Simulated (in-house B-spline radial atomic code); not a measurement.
## Ionising the bohrium ion Bh²⁺ with different functionals

Computed with a B-spline radial code for spherical atoms: four-component Dirac-Coulomb Hamiltonian, Fermi nucleus of rms radius 5.97332 fm, spin-restricted, spherical fractional occupations for the functionals. The ionisation energy is the difference of two self-consistent energies, [Rn] 5f14 6d4 7s1 → [Rn] 5f14 6d4, without Breit or QED terms; ε is the level of the shell that loses the electron (mean over j).

Hybrids are left out here: with spherical fractional occupations of an open shell their exact exchange keeps a self-interaction that integer-occupation calculations don't have.

```json
{"method": "LDA VWN5", "rung": "LDA", "ΔSCF (eV)": "27.27", "-ε(7s) (eV)": "23.12"}
{"method": "relativistic LDA", "rung": "LDA", "ΔSCF (eV)": "27.16", "-ε(7s) (eV)": "23.02"}
{"method": "LDA PW92", "rung": "LDA", "ΔSCF (eV)": "27.27", "-ε(7s) (eV)": "23.12"}
{"method": "LDA exchange-only", "rung": "LDA", "ΔSCF (eV)": "26.06", "-ε(7s) (eV)": "21.92"}
{"method": "PBE", "rung": "GGA", "ΔSCF (eV)": "26.89", "-ε(7s) (eV)": "22.77"}
{"method": "PBEsol", "rung": "GGA", "ΔSCF (eV)": "26.93", "-ε(7s) (eV)": "22.83"}
{"method": "BLYP", "rung": "GGA", "ΔSCF (eV)": "26.93", "-ε(7s) (eV)": "22.75"}
{"method": "RPBE", "rung": "GGA", "ΔSCF (eV)": "26.73", "-ε(7s) (eV)": "22.64"}
{"method": "PW91", "rung": "GGA", "ΔSCF (eV)": "26.97", "-ε(7s) (eV)": "22.86"}
{"method": "BP86", "rung": "GGA", "ΔSCF (eV)": "27.07", "-ε(7s) (eV)": "22.97"}
{"method": "AM05", "rung": "GGA", "ΔSCF (eV)": "26.88", "-ε(7s) (eV)": "22.78"}
{"method": "OLYP", "rung": "GGA", "ΔSCF (eV)": "26.55", "-ε(7s) (eV)": "22.45"}
```

Problem. How do they compare with the NIST value?

Solution. NIST lists 26.7 eV ± 0.5 (semi-empirical, ground level to ground level). Errors run from -0.64 to +0.57 eV; all lie within about twice that uncertainty, so the table can't rank the methods.

Timing: 12 timed runs behind this took 3 to 3.4 s of wall time each (median 3.2 s), on one thread (processor not recorded).
